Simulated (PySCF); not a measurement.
The PySCF input:
```python
from pyscf import gto, scf, dft
from pyscf.hessian import thermo

mol = gto.Mole()
mol.atom = '''
    F    -0.00000000   -0.00000000   -0.09323581
    H     0.00000000    0.00000000    0.83912233
'''
mol.basis = 'def2-svp'
mol.verbose = 3
mol.nucprop = {2: {'mass': 2.0141018}}
mol.build()

mf = dft.RKS(mol)
mf.xc = 'pbe'
mf.kernel()
hess = mf.Hessian().kernel()
freq = thermo.harmonic_analysis(mf.mol, hess)
print('frequencies / cm-1', freq['freq_wavenumber'].round(1))
th = thermo.thermo(mf, freq['freq_au'], 298.15, 101325)
print('ZPE / Eh', th['ZPE'][0])
```

Problem. Give the HOMO-LUMO gap at the level PBE/def2-SVP, frequencies run with PySCF.

Solution. 9.06 eV

Problem. What nuclear repulsion energy does PBE/def2-SVP, frequencies give?

Solution. 5.1081 Eh
